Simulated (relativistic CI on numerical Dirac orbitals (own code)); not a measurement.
Calculated at this level of theory: Dirac-Coulomb-Breit CI, separate exchange-only KLI orbitals for each configuration, QED by a radiative potential, unscaled Slater integrals (own radial code, finite nucleus).

The strongest absorption lines from the ground level of an ion, among the configurations computed and to levels below about 963 eV (vacuum wavelength in Å, gf): 23.555 (1.8), 23.615 (2.4), 23.664 (3.7), 24.822 (0.078), 28.247 (0.67), 41.173 (2.7), 41.865 (1.3), 45.033 (0.17).

(1) Which ion is it?
A. Pa LVII
B. Pa LIX
C. Cm LXII
D. Pa LV

Results:

(1) A. Pa LVII has 35 electrons and the ground level 4s2 4p5 2P°_3/2; the strongest line goes to 4s2 4p4 4d 2D_5/2. The pattern of lines fixes the number of electrons, and along that sequence the line energies rise steadily with the charge (about as its square where n changes within one kind of shell, about linearly where n is kept but much faster in heavy ions where fine structure, which grows about as Z⁴, sets the gap, and irregularly where shells cross), which fixes Z. Configurations outside the model, such as inner-shell arrays, can give stronger lines. At this charge energies of transitions that change n are usually good to better than 1 %, and those within a shell (Δn = 0) to a few per cent.

LS names give the leading component of a level, which can be under half, so a name can repeat, a term be missing and a line seem to break the LS rules.

The run behind this needed 1.7 s on one thread of Arm Neoverse V1. The host was shared with other jobs, which can slow a run.
